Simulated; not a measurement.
H2Al2Cl, SMILES `[AlH2][Al-][Cl]` (charge -1, multiplicity 3).

Cartesian coordinates (Å):
SMILES: [AlH2][Al-][Cl]
```xyz
5

Al    -0.9482    -0.0742     0.0178
Al     1.4513    -0.8044     0.1378
Cl     3.1156     0.6409    -0.1314
H     -2.1077    -1.1841     0.2230
H     -1.5110     1.4219    -0.2473
```
Charge -1, spin multiplicity 3.

Problem. Give the CASSCF energy and the corrected energy for frozen-core fic-MRCISD+Q@CASSCF(2e,2o)/aug-cc-pVTZ // PBE0-D3(BJ)/def2-TZVPD run with an electronic-structure code.

Solution. A triplet with two electrons in two orbitals is a single configuration, so each active orbital holds one electron by construction and the CASSCF energy equals the ROHF energy.
```
Quantity                        Value
-----------------------  ------------
natural occupations        1.00, 1.00
CASSCF energy            -944.6042 Ha
corrected energy         -944.9933 Ha
weight of the reference         0.866
```
